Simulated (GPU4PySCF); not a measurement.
BCzBN core (C30H17BN2), SMILES c1cc2c3c(c1)-n1c4ccccc4c4cccc(c41)B3c1cccc3c4ccccc4n-2c13. Atoms are numbered in the order given.

```xyz
50

C      0.8287     3.1993     0.0000
C      0.6336     2.5514    -1.2143
C      0.2713     1.1977    -1.2185
C      0.1583     0.4653     0.0000
C      0.2713     1.1977     1.2185
C      0.6336     2.5514     1.2143
N      0.0661     0.5149     2.4258
C     -0.0978     1.0189     3.7404
C     -0.3137     2.3188     4.2146
C     -0.4766     2.5044     5.5884
C     -0.4441     1.4296     6.4871
C     -0.2797     0.1305     6.0129
C     -0.1193    -0.0759     4.6411
C     -0.0185    -1.2908     3.8399
C     -0.0156    -2.6508     4.1323
C      0.0505    -3.5652     3.0726
C      0.0998    -3.1255     1.7474
C      0.1021    -1.7567     1.4016
C      0.0581    -0.8773     2.4922
B      0.0994    -1.0880     0.0000
C      0.1021    -1.7567    -1.4016
C      0.0998    -3.1255    -1.7474
C      0.0505    -3.5652    -3.0726
C     -0.0156    -2.6508    -4.1323
C     -0.0185    -1.2908    -3.8399
C     -0.1193    -0.0759    -4.6411
C     -0.2797     0.1305    -6.0129
C     -0.4441     1.4296    -6.4871
C     -0.4766     2.5044    -5.5884
C     -0.3137     2.3188    -4.2146
C     -0.0978     1.0189    -3.7404
N      0.0661     0.5149    -2.4258
C      0.0581    -0.8773    -2.4922
H      1.1580     4.2423     0.0000
H      0.8360     3.0808    -2.1401
H      0.8360     3.0808     2.1401
H     -0.3956     3.1763     3.5508
H     -0.6448     3.5172     5.9651
H     -0.5715     1.6111     7.5574
H     -0.2906    -0.7211     6.6987
H     -0.0686    -3.0012     5.1671
H      0.0522    -4.6377     3.2843
H      0.1315    -3.8797     0.9605
H      0.1315    -3.8797    -0.9605
H      0.0522    -4.6377    -3.2843
H     -0.0686    -3.0012    -5.1671
H     -0.2906    -0.7211    -6.6987
H     -0.5715     1.6111    -7.5574
H     -0.6448     3.5172    -5.9651
H     -0.3956     3.1763    -3.5508
```

Geometry: ωB97X-D3(BJ)/def2-SVP.

All values below come from PBE/def2-SVP run with GPU4PySCF.

ESP charges are fitted to the potential on shells at 1.4 to 2.0 van der Waals radii. Atomic charges (e):

| atom | ESP fit | RESP (one stage) | IAO | Löwdin | meta-Löwdin | Mulliken |
|---|---|---|---|---|---|---|
| C1 | 0.02 | -0.16 | -0.12 | -0.01 | -0.08 | -0.01 |
| C2 | -0.35 | -0.11 | -0.19 | -0.07 | -0.16 | -0.02 |
| C3 | 0.36 | 0.02 | 0.11 | 0.05 | 0.10 | 0.11 |
| C4 | -0.34 | 0.00 | -0.15 | -0.06 | -0.11 | 0.01 |
| C5 | 0.36 | 0.02 | 0.11 | 0.05 | 0.10 | 0.11 |
| C6 | -0.35 | -0.11 | -0.19 | -0.07 | -0.16 | -0.02 |
| N7 | -0.25 | 0.02 | -0.04 | 0.07 | -0.03 | -0.17 |
| C8 | 0.22 | 0.05 | 0.07 | 0.03 | 0.07 | 0.17 |
| C9 | -0.25 | -0.13 | -0.17 | -0.05 | -0.14 | -0.06 |
| C10 | -0.10 | -0.14 | -0.14 | -0.03 | -0.10 | 0.00 |
| C11 | -0.15 | -0.12 | -0.15 | -0.04 | -0.12 | 0.02 |
| C12 | -0.13 | -0.13 | -0.14 | -0.02 | -0.11 | -0.05 |
| C13 | -0.01 | 0.02 | -0.02 | -0.03 | -0.02 | 0.03 |
| C14 | -0.09 | -0.02 | -0.03 | -0.04 | -0.03 | 0.13 |
| C15 | -0.09 | -0.13 | -0.13 | -0.01 | -0.10 | -0.08 |
| C16 | -0.17 | -0.13 | -0.16 | -0.04 | -0.12 | 0.04 |
| C17 | -0.09 | -0.15 | -0.11 | 0.00 | -0.08 | -0.06 |
| C18 | -0.20 | -0.02 | -0.13 | -0.06 | -0.09 | 0.13 |
| C19 | 0.26 | 0.06 | 0.10 | 0.05 | 0.09 | 0.02 |
| B20 | 0.24 | 0.00 | 0.09 | -0.12 | 0.01 | -0.17 |
| C21 | -0.20 | -0.02 | -0.13 | -0.06 | -0.09 | 0.13 |
| C22 | -0.09 | -0.15 | -0.11 | 0.00 | -0.08 | -0.06 |
| C23 | -0.17 | -0.13 | -0.16 | -0.04 | -0.12 | 0.04 |
| C24 | -0.09 | -0.13 | -0.13 | -0.01 | -0.10 | -0.08 |
| C25 | -0.09 | -0.02 | -0.03 | -0.04 | -0.03 | 0.13 |
| C26 | -0.01 | 0.02 | -0.02 | -0.03 | -0.02 | 0.03 |
| C27 | -0.13 | -0.13 | -0.14 | -0.02 | -0.11 | -0.05 |
| C28 | -0.15 | -0.12 | -0.15 | -0.04 | -0.12 | 0.02 |
| C29 | -0.10 | -0.14 | -0.14 | -0.03 | -0.10 | 0.00 |
| C30 | -0.25 | -0.13 | -0.17 | -0.05 | -0.14 | -0.06 |
| C31 | 0.22 | 0.05 | 0.07 | 0.03 | 0.07 | 0.17 |
| N32 | -0.25 | 0.02 | -0.04 | 0.07 | -0.03 | -0.17 |
| C33 | 0.26 | 0.06 | 0.10 | 0.05 | 0.09 | 0.02 |
| H34 | 0.11 | 0.13 | 0.15 | 0.04 | 0.11 | -0.01 |
| H35 | 0.15 | 0.10 | 0.15 | 0.03 | 0.11 | -0.02 |
| H36 | 0.15 | 0.10 | 0.15 | 0.03 | 0.11 | -0.02 |
| H37 | 0.15 | 0.11 | 0.15 | 0.03 | 0.11 | -0.02 |
| H38 | 0.12 | 0.12 | 0.15 | 0.03 | 0.11 | -0.01 |
| H39 | 0.12 | 0.11 | 0.15 | 0.03 | 0.11 | -0.01 |
| H40 | 0.13 | 0.12 | 0.15 | 0.03 | 0.11 | -0.02 |
| H41 | 0.12 | 0.13 | 0.15 | 0.03 | 0.11 | -0.02 |
| H42 | 0.12 | 0.11 | 0.14 | 0.03 | 0.11 | -0.01 |
| H43 | 0.11 | 0.12 | 0.13 | 0.03 | 0.10 | -0.01 |
| H44 | 0.11 | 0.12 | 0.13 | 0.03 | 0.10 | -0.01 |
| H45 | 0.12 | 0.11 | 0.14 | 0.03 | 0.11 | -0.01 |
| H46 | 0.12 | 0.13 | 0.15 | 0.03 | 0.11 | -0.02 |
| H47 | 0.13 | 0.12 | 0.15 | 0.03 | 0.11 | -0.02 |
| H48 | 0.12 | 0.11 | 0.15 | 0.03 | 0.11 | -0.01 |
| H49 | 0.12 | 0.12 | 0.15 | 0.03 | 0.11 | -0.01 |
| H50 | 0.15 | 0.11 | 0.15 | 0.03 | 0.11 | -0.02 |

Computed Mayer and Wiberg (Löwdin basis) orders of the bonds:
```json
[
 {"bond": "C1–C2", "Mayer": "1.36", "Wiberg": "1.46"},
 {"bond": "C2–C3", "Mayer": "1.32", "Wiberg": "1.38"},
 {"bond": "C3–C4", "Mayer": "1.24", "Wiberg": "1.29"},
 {"bond": "C4–C5", "Mayer": "1.24", "Wiberg": "1.29"},
 {"bond": "C1–C6", "Mayer": "1.36", "Wiberg": "1.46"},
 {"bond": "C5–C6", "Mayer": "1.32", "Wiberg": "1.38"},
 {"bond": "C5–N7", "Mayer": "1.06", "Wiberg": "1.15"},
 {"bond": "N7–C8", "Mayer": "1.04", "Wiberg": "1.12"},
 {"bond": "C8–C9", "Mayer": "1.32", "Wiberg": "1.40"},
 {"bond": "C9–C10", "Mayer": "1.38", "Wiberg": "1.47"},
 {"bond": "C10–C11", "Mayer": "1.35", "Wiberg": "1.43"},
 {"bond": "C11–C12", "Mayer": "1.37", "Wiberg": "1.48"},
 {"bond": "C8–C13", "Mayer": "1.28", "Wiberg": "1.27"},
 {"bond": "C12–C13", "Mayer": "1.36", "Wiberg": "1.39"},
 {"bond": "C13–C14", "Mayer": "1.08", "Wiberg": "1.12"},
 {"bond": "C14–C15", "Mayer": "1.35", "Wiberg": "1.41"},
 {"bond": "C15–C16", "Mayer": "1.32", "Wiberg": "1.44"},
 {"bond": "C16–C17", "Mayer": "1.38", "Wiberg": "1.48"},
 {"bond": "C17–C18", "Mayer": "1.23", "Wiberg": "1.37"},
 {"bond": "N7–C19", "Mayer": "1.12", "Wiberg": "1.17"},
 {"bond": "C14–C19", "Mayer": "1.24", "Wiberg": "1.26"},
 {"bond": "C18–C19", "Mayer": "1.28", "Wiberg": "1.32"},
 {"bond": "C4–B20", "Mayer": "1.16", "Wiberg": "1.11"},
 {"bond": "C18–B20", "Mayer": "1.12", "Wiberg": "1.08"},
 {"bond": "B20–C21", "Mayer": "1.12", "Wiberg": "1.08"},
 {"bond": "C21–C22", "Mayer": "1.23", "Wiberg": "1.37"},
 {"bond": "C22–C23", "Mayer": "1.38", "Wiberg": "1.48"},
 {"bond": "C23–C24", "Mayer": "1.32", "Wiberg": "1.44"},
 {"bond": "C24–C25", "Mayer": "1.35", "Wiberg": "1.41"},
 {"bond": "C25–C26", "Mayer": "1.08", "Wiberg": "1.12"},
 {"bond": "C26–C27", "Mayer": "1.36", "Wiberg": "1.39"},
 {"bond": "C27–C28", "Mayer": "1.37", "Wiberg": "1.48"},
 {"bond": "C28–C29", "Mayer": "1.35", "Wiberg": "1.43"},
 {"bond": "C29–C30", "Mayer": "1.38", "Wiberg": "1.47"},
 {"bond": "C26–C31", "Mayer": "1.28", "Wiberg": "1.27"},
 {"bond": "C30–C31", "Mayer": "1.32", "Wiberg": "1.40"},
 {"bond": "C3–N32", "Mayer": "1.06", "Wiberg": "1.15"},
 {"bond": "C31–N32", "Mayer": "1.04", "Wiberg": "1.12"},
 {"bond": "C21–C33", "Mayer": "1.28", "Wiberg": "1.32"},
 {"bond": "C25–C33", "Mayer": "1.24", "Wiberg": "1.26"},
 {"bond": "N32–C33", "Mayer": "1.12", "Wiberg": "1.17"},
 {"bond": "C1–H34", "Mayer": "0.96", "Wiberg": "0.93"},
 {"bond": "C2–H35", "Mayer": "0.97", "Wiberg": "0.91"},
 {"bond": "C6–H36", "Mayer": "0.97", "Wiberg": "0.91"},
 {"bond": "C9–H37", "Mayer": "0.98", "Wiberg": "0.92"},
 {"bond": "C10–H38", "Mayer": "0.97", "Wiberg": "0.93"},
 {"bond": "C11–H39", "Mayer": "0.98", "Wiberg": "0.93"},
 {"bond": "C12–H40", "Mayer": "0.98", "Wiberg": "0.93"},
 {"bond": "C15–H41", "Mayer": "0.98", "Wiberg": "0.93"},
 {"bond": "C16–H42", "Mayer": "0.97", "Wiberg": "0.93"},
 {"bond": "C17–H43", "Mayer": "0.97", "Wiberg": "0.91"},
 {"bond": "C22–H44", "Mayer": "0.97", "Wiberg": "0.91"},
 {"bond": "C23–H45", "Mayer": "0.97", "Wiberg": "0.93"},
 {"bond": "C24–H46", "Mayer": "0.98", "Wiberg": "0.93"},
 {"bond": "C27–H47", "Mayer": "0.98", "Wiberg": "0.93"},
 {"bond": "C28–H48", "Mayer": "0.98", "Wiberg": "0.93"},
 {"bond": "C29–H49", "Mayer": "0.97", "Wiberg": "0.93"},
 {"bond": "C30–H50", "Mayer": "0.98", "Wiberg": "0.92"}
]
```
